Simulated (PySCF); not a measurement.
## Correlation energy of At⁺ (astatine, charge +1)

Starting occupation: [Xe] 4f14 5d10 6s2 6p4, 6p1/2 with m_j = -1/2, +1/2, 6p3/2 with m_j = +1/2, +3/2. Calculation: PySCF 2.14, in x2c-TZVPPall-2c; X2C-1e with screened-nucleus spin-orbit coupling, Gaussian nucleus. Frozen: [Kr] 4d10 4f14; 24 electrons correlated; the 24 highest virtual spinors left out.

MP2 pair energies summed by pair of shells (mhartree):

```json
{"pair": "5d3/2-5d5/2", "energy": "-119.99", "share (%)": "19.7"}
{"pair": "5d5/2-5d5/2", "energy": "-88.19", "share (%)": "14.5"}
{"pair": "5d3/2-5d3/2", "energy": "-37.90", "share (%)": "6.2"}
{"pair": "5d5/2-6s1/2", "energy": "-34.66", "share (%)": "5.7"}
{"pair": "5d5/2-5p3/2", "energy": "-28.73", "share (%)": "4.7"}
{"pair": "5d5/2-6p1/2", "energy": "-27.61", "share (%)": "4.5"}
{"pair": "5d5/2-6p3/2", "energy": "-24.71", "share (%)": "4.1"}
{"pair": "5d3/2-6s1/2", "energy": "-21.96", "share (%)": "3.6"}
{"pair": "6p1/2-6p3/2", "energy": "-20.94", "share (%)": "3.4"}
{"pair": "5d3/2-5p3/2", "energy": "-20.39", "share (%)": "3.4"}
{"pair": "6p3/2-6s1/2", "energy": "-18.33", "share (%)": "3.0"}
{"pair": "5d3/2-6p1/2", "energy": "-18.11", "share (%)": "3.0"}
{"pair": "5d3/2-6p3/2", "energy": "-14.87", "share (%)": "2.4"}
{"pair": "6p1/2-6s1/2", "energy": "-14.34", "share (%)": "2.4"}
{"pair": "5d5/2-5p1/2", "energy": "-13.67", "share (%)": "2.2"}
{"pair": "5p3/2-5p3/2", "energy": "-11.80", "share (%)": "1.9"}
{"pair": "5p1/2-5p3/2", "energy": "-10.04", "share (%)": "1.7"}
{"pair": "5d5/2-5s1/2", "energy": "-9.68", "share (%)": "1.6"}
{"pair": "5d3/2-5p1/2", "energy": "-8.89", "share (%)": "1.5"}
{"pair": "6p1/2-6p1/2", "energy": "-8.80", "share (%)": "1.4"}
{"pair": "5p3/2-5s1/2", "energy": "-6.87", "share (%)": "1.1"}
{"pair": "5p3/2-6s1/2", "energy": "-6.86", "share (%)": "1.1"}
{"pair": "6p3/2-6p3/2", "energy": "-6.59", "share (%)": "1.1"}
{"pair": "5d3/2-5s1/2", "energy": "-6.51", "share (%)": "1.1"}
{"pair": "6s1/2-6s1/2", "energy": "-6.03", "share (%)": "1.0"}
{"pair": "5p3/2-6p1/2", "energy": "-4.02", "share (%)": "0.7"}
{"pair": "5p1/2-5s1/2", "energy": "-3.30", "share (%)": "0.5"}
{"pair": "5p1/2-5p1/2", "energy": "-2.85", "share (%)": "0.5"}
{"pair": "5p3/2-6p3/2", "energy": "-2.72", "share (%)": "0.4"}
{"pair": "5p1/2-6s1/2", "energy": "-2.43", "share (%)": "0.4"}
```

Total MP2 correlation energy: -608.05 mhartree.

This basis was not built for core-valence correlation, so the inner-shell part is incomplete.

The PySCF run behind this needed 1.2 s on one thread of Intel Xeon Platinum 8259CL. The host was shared with other jobs. Work shared with other runs, such as the integrals, isn't counted.
